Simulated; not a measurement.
Hs V, 104 electrons, occupied as [Rn] 5f14 6d3 7s1 (not the ground configuration).

Calculated with a radial shooting solver on a logarithmic mesh with Libxc functionals: scalar-relativistic Kohn-Sham, PBE, spin-polarised, spherical densities, point nucleus; open shells are filled with parallel spins first (spin-orbit coupling, left out, can overturn this in heavy ions).

Energy parts (Ry):
total: -85242.9779
kinetic: 110941.0232
electron-nucleus: -225242.5708
Hartree: 30331.2257
exchange-correlation: -1272.6559

Orbitals (lengths in bohr, moments of r in powers of bohr; <r^-3> diverges for s and p1/2; r(90%) holds 90 % of the orbital's charge):
| orbital | occ. | eigenvalue (Ry) | <r^-3> | <r^4> | r(90%) | <r^2> |
|---|---|---|---|---|---|---|
| 1s up | 1 | -12877.52 | - | 7.694e-08 | 0.0198 | 0.0001580 |
| 1s down | 1 | -12877.52 | - | 7.694e-08 | 0.0198 | 0.0001580 |
| 2s up | 1 | -2578.032 | - | 9.620e-06 | 0.0693 | 0.002312 |
| 2s down | 1 | -2578.024 | - | 9.620e-06 | 0.0693 | 0.002312 |
| 2p up | 3 | -1974.793 | 97690 | 0.00001108 | 0.0717 | 0.002341 |
| 2p down | 3 | -1974.785 | 97690 | 0.00001108 | 0.0717 | 0.002341 |
| 3s up | 1 | -685.5689 | - | 0.0003417 | 0.169 | 0.01500 |
| 3s down | 1 | -685.5655 | - | 0.0003417 | 0.169 | 0.01500 |
| 3p up | 3 | -524.0224 | 25310 | 0.0004875 | 0.185 | 0.01764 |
| 3p down | 3 | -524.0190 | 25310 | 0.0004875 | 0.185 | 0.01764 |
| 3d up | 5 | -420.6697 | 2337 | 0.0003892 | 0.175 | 0.01498 |
| 3d down | 5 | -420.6637 | 2337 | 0.0003892 | 0.175 | 0.01498 |
| 4s up | 1 | -193.7486 | - | 0.006448 | 0.349 | 0.06728 |
| 4s down | 1 | -193.7412 | - | 0.006448 | 0.349 | 0.06728 |
| 4p up | 3 | -141.5230 | 7223 | 0.01019 | 0.392 | 0.08398 |
| 4p down | 3 | -141.5161 | 7223 | 0.01019 | 0.392 | 0.08397 |
| 4d up | 5 | -102.1505 | 625.4 | 0.01241 | 0.413 | 0.09056 |
| 4d down | 5 | -102.1423 | 625.4 | 0.01241 | 0.413 | 0.09056 |
| 4f up | 7 | -64.47224 | 146.3 | 0.01163 | 0.408 | 0.08289 |
| 4f down | 7 | -64.46454 | 146.3 | 0.01163 | 0.408 | 0.08288 |
| 5s up | 1 | -50.56407 | - | 0.09677 | 0.683 | 0.2640 |
| 5s down | 1 | -50.54703 | - | 0.09679 | 0.683 | 0.2641 |
| 5p up | 3 | -33.43997 | 1996 | 0.1748 | 0.793 | 0.3521 |
| 5p down | 3 | -33.42492 | 1995 | 0.1748 | 0.793 | 0.3521 |
| 5d up | 5 | -19.39040 | 149.9 | 0.3121 | 0.920 | 0.4598 |
| 5d down | 5 | -19.37460 | 149.9 | 0.3108 | 0.919 | 0.4592 |
| 5f up | 7 | -6.50945 | 23.39 | 0.9837 | 1.22 | 0.7503 |
| 5f down | 7 | -6.47201 | 23.60 | 0.9444 | 1.21 | 0.7390 |
| 6s up | 1 | -11.12332 | - | 1.888 | 1.44 | 1.158 |
| 6s down | 1 | -11.04715 | - | 1.841 | 1.43 | 1.145 |
| 6p up | 3 | -6.79052 | 363.8 | 4.737 | 1.82 | 1.814 |
| 6p down | 3 | -6.64127 | 375.1 | 4.567 | 1.80 | 1.780 |
| 6d up | 3 | -3.46067 | 17.24 | 17.49 | 2.53 | 3.400 |
| 6d down | 0 | -3.24125 | 17.82 | 17.42 | 2.53 | 3.378 |
| 7s up | 1 | -3.30874 | - | 43.90 | 3.16 | 5.624 |
| 7s down | 0 | -3.08778 | - | 45.14 | 3.18 | 5.698 |

The highest occupied level is 7s up at -45.018 eV. Summed over all electrons, <r^2> = 49.58 bohr^2, which gives a Langevin (diamagnetic) susceptibility term of -39.3 x 10^-6 cm^3/mol.

Timing: the calculation behind this took 0.53 s of wall time on one thread (processor not recorded).
